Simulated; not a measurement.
Input (RI-MP2/def2-QZVPPD):
A basis named .json is the Basis Set Exchange file of that set.

Input:
```yaml
crystal:
  periodic: [false, false, false]
  atoms:
    - {symbol: Sn, position_ang: [-0.00000000, -0.00000000, -1.34613094]}
    - {symbol: I, position_ang: [0.00000000, 0.00000000, 1.26993485]}
basis:
  gaussian:
    orbitals: def2-QZVPPD.json
    fitting: {mean_field: def2-universal-jkfit, correlation: def2-QZVPPD-RIFIT.json}
total_charge: 1
magnetization: {spin_polarized: true, initial_magnetization: 2}
correlation: {method: mp2, electrons: outside_noble_gas}
```

Output:

```
Functional definition: HF
integrals: 0.15 GiB planned
436 factors; integrals over basis functions are off by at most 9.5e-1 eV
584 factors; integrals over basis functions are off by at most 9.0e-1 eV
mean field: 0.53 GiB planned
mean field evaluation 1: about -13868.9133 eV, gradient 1.5e1 eV
mean field evaluation 2: about -13870.2119 eV, gradient 1.1e1 eV
mean field evaluation 4: about -13870.6981 eV, gradient 8.7e-1 eV
mean field evaluation 8: about -13868.4971 eV, gradient 1.4e1 eV
mean field evaluation 16: about -13870.7897 eV, gradient 5.0e-5 eV
mean field evaluation 32: about -13870.7141 eV, gradient 1.5e-6 eV
mean field evaluation 64: about -13870.7851 eV, gradient 1.6e-1 eV
mean field -13870.78972042 eV, -509.7421202663 hartree, gradient 1.4e-6 eV, S^2 2.029517; 13 other end points of the search recorded, 0 dependent functions left out
18 core orbitals not correlated
reference -13870.78972042 eV, -509.7421202663 hartree; 6, 4 occupied and 155, 157 virtual orbitals, 584 factors
second order -4.87732931 eV of doubles, -0.00000000 eV of singles
Total energy: -13875.66704972 eV, -509.9213588123 hartree
```
